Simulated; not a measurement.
Starting geometry of a relaxation: BH3(HNMe2), start shape: trigonal monopyramidal, N at the apex.

```xyz
14

B      0.3525    -0.0083    -1.5554
H     -0.2446    -1.0426    -1.5554
H     -0.2436     1.0243    -1.5554
H      1.5454    -0.0083    -1.5554
C     -0.2835    -1.1967     0.6407
N      0.3525    -0.0083     0.0904
C     -0.2458     1.2083     0.6234
H     -0.2578    -1.1995     1.7348
H     -1.3192    -1.2237     0.3069
H      0.2187    -2.0848     0.2641
H      1.3418    -0.0224     0.3249
H     -0.1960     1.2397     1.7160
H     -1.2875     1.2486     0.3100
H      0.2669     2.0737     0.2105
```
Charge 0, spin multiplicity 1.

Task: Where does a relaxation with PBE0/def2-TZVP, restricted take it?

Result: After 14 energy evaluations the energy has fallen by 1.06 eV and the intended bonds are there, in a shape that is tetrahedral. The end point (Cs): minimum.

Final distances B1–H2 1.214 Å, B1–H3 1.215 Å, B1–H4 1.214 Å, B1–N6 1.625 Å; angles at B1 105, 106, 106, 113, 113, 113°.

Bonds are judged by distance (1.2 times the sum of covalent radii, 1.32 for bridging hydrogen, 1.5 where pieces are held stiffly; atoms across a flat four-ring of two O, N, S or halogen bridges, and doubly bridged s-block atoms, are not joined).
